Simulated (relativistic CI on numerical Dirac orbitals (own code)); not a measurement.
**The 5f ions of charge 2+**

These numbers are calculated, not measured: Dirac-Coulomb-Breit CI, KLI orbitals optimised for each configuration, a model potential for QED, valence Slater integrals scaled by 0.85 (own radial code, finite nucleus).

Each species is treated in one configuration, given outside its closed core, with all valence electrons in the open shell. Radial values are for the open shell of highest l, unscaled and averaged over j; ζ includes the Breit term. Labels give the leading LS character, summed over repeated terms.

| Ion | Configuration | Its lowest level | LS weight (%) | ⟨r⟩ (bohr) | ⟨r²⟩ (bohr²) | g_J | g√(J(J+1)) | F² (cm⁻¹) | F⁴ (cm⁻¹) |
| --- | --- | --- | --- | --- | --- | --- | --- | --- | --- |
| Ac²⁺ | 5f | ²F°5/2 | 100 | 2.047 | 5.372 | 0.856 | 2.53 |  |  |
| Th²⁺ | 5f² | ? | ? | ? | ? | ? | ? | ? | ? |
| Pa²⁺ | 5f³ | ⁴I°9/2 | 90 | 1.67 | 3.512 | 0.745 | 3.71 | 57780 | 36810 |
| U²⁺ | 5f⁴ | ⁵I4 | 89 | 1.558 | 3.038 | 0.623 | 2.78 | 62310 | 39860 |
| Np²⁺ | 5f⁵ | ⁶H°5/2 | 79 | 1.468 | 2.689 | 0.356 | 1.05 | 66380 | 42600 |
| Pu²⁺ | 5f⁶ | ⁷F0 | 59 | 1.394 | 2.418 |  | 0.00 | 70110 | 45110 |
| Am²⁺ | 5f⁷ | ⁸S°7/2 | 85 | 1.331 | 2.199 | 1.953 | 7.75 | 73590 | 47460 |
| Cm²⁺ | 5f⁸ | ⁷F6 | 78 | 1.277 | 2.019 | 1.458 | 9.45 | 76870 | 49670 |
| Bk²⁺ | 5f⁹ | ⁶H°15/2 | 73 | 1.229 | 1.867 | 1.291 | 10.30 | 80000 | 51770 |
| Cf²⁺ | 5f¹⁰ | ⁵I8 | 78 | 1.186 | 1.736 | 1.219 | 10.34 | 83000 | 53780 |
| Es²⁺ | 5f¹¹ | ⁴I°15/2 | 91 | 1.147 | 1.623 | 1.187 | 9.47 | 85880 | 55720 |
| Fm²⁺ | 5f¹² | ³H6 | 97 | 1.112 | 1.523 | 1.162 | 7.53 | 88670 | 57590 |
| Md²⁺ | 5f¹³ | ²F°7/2 | 100 | 1.08 | 1.435 | 1.142 | 4.53 |  |  |

Problem. Fill in the row of Th²⁺.

Solution. Its lowest level ³H4; LS weight (%) 93; ⟨r⟩ (bohr) 1.822; ⟨r²⟩ (bohr²) 4.207; g_J 0.815; g√(J(J+1)) 3.64; F² (cm⁻¹) 52560; F⁴ (cm⁻¹) 33300.

NIST ASD lists another ground level for Ac²⁺ (2S1/2), Pa²⁺ (4I11/2).

Run times: 13 timed runs behind this took 0.12 to 0.18 s of wall time each (median 0.15 s), on one thread (processor not recorded).
